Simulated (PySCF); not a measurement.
A PySCF script (with the pyscf-properties extension) for the NMR shieldings of `C#C[C@@H]1C=C[SiH2][Si@@H]1Br`, C5H7BrSi2, on a GFN2-xTB geometry:

```python
import basis_set_exchange as bse
import numpy as np
from pyscf import gto, dft
from pyscf.prop import nmr

atoms = """
C     2.627818   -1.480811   -0.235962
C     1.598625   -0.977680   -0.583183
C     0.334867   -0.370120   -0.933558
C     0.440946    1.118614   -0.737209
C    -0.297289    1.816415    0.120559
Si   -1.601342    0.949821    1.166294
Si   -1.138863   -1.055340    0.119615
Br   -0.427281   -2.724331    1.438179
H     3.530373   -1.931158    0.049460
H     0.157510   -0.566214   -1.999129
H     1.202439    1.599537   -1.342670
H    -0.134104    2.882434    0.200329
H    -1.312341    1.041520    2.598887
H    -2.944804    1.473486    0.903962
H    -2.040967   -1.768185   -0.787486
"""
names = dict.fromkeys(["C", "Si", "Br", "H"], "pcSseg-1")
basis = {el: gto.basis.parse(bse.get_basis(n, elements=[el], fmt="nwchem")) for el, n in names.items()}
mol = gto.M(atom=atoms, basis=basis, charge=0, verbose=0)
mf = dft.RKS(mol, xc="PBE0")
mf.grids.level = 2
mf.grids.alignment = dft.numint.BLKSIZE   # the property module wants whole blocks of grid points
mf.conv_tol = 1e-9
mf.kernel()

calc = nmr.RKS(mf)   # GIAO
C = mf.mo_coeff
Co = C[:, mf.mo_occ > 0]
resp = mf.gen_response(singlet=True, hermi=2)
def vind(x):   # induced exchange potential for any number of trial vectors
    d = np.einsum("pi,xij,qj->xpq", C, 2 * x.reshape(-1, C.shape[1], Co.shape[1]), Co, optimize=True)
    return np.einsum("xpq,pi,qj->xij", resp(d - d.transpose(0, 2, 1)), C, Co, optimize=True).ravel()
mo1, _ = nmr.rhf.solve_mo1(calc, with_cphf=vind)
sigma = calc.kernel(mo1)
for i, s in enumerate(sigma):   # ppm
    w = np.linalg.eigvalsh((s + s.T) / 2)
    print("%2d %-2s iso %8.1f  s11 %8.1f  s22 %8.1f  s33 %8.1f" % (i, mol.atom_pure_symbol(i), w.mean(), *w))
```

**Question.** What does it print?

**Answer.** 
```
 0 C  iso    105.5  s11     36.2  s22     40.9  s33    239.3
 1 C  iso    102.0  s11      3.9  s22     10.5  s33    291.6
 2 C  iso    155.2  s11    137.5  s22    155.0  s33    173.0
 3 C  iso     24.8  s11    -95.2  s22     32.7  s33    136.9
 4 C  iso     55.8  s11    -48.1  s22     51.1  s33    164.3
 5 Si iso    419.9  s11    392.7  s22    407.9  s33    459.1
 6 Si iso    343.6  s11    273.2  s22    360.8  s33    396.9
 7 Br iso   2718.6  s11   2516.0  s22   2784.4  s33   2855.6
 8 H  iso     29.9  s11     24.0  s22     25.5  s33     40.1
 9 H  iso     28.3  s11     24.3  s22     25.8  s33     34.8
10 H  iso     24.5  s11     21.6  s22     25.0  s33     27.0
11 H  iso     25.4  s11     23.5  s22     25.7  s33     26.9
12 H  iso     27.4  s11     23.9  s22     25.4  s33     32.8
13 H  iso     27.5  s11     23.9  s22     24.7  s33     33.7
14 H  iso     26.0  s11     21.2  s22     24.1  s33     32.8
```

These numbers come from an equivalent density-fitted implementation of the same equations, which agrees with the script to about 0.01 ppm for H and up to a few tenths of a ppm for heavy atoms, so last digits may differ.

Relativistic effects, spin–orbit coupling among them, are left out; they matter for Br and for the light atoms bonded to it.

Size and cost of the density-fitted run: 209 basis functions, 80 s wall time on 1 thread of an Intel Xeon, shared host; peak memory 1 GiB.
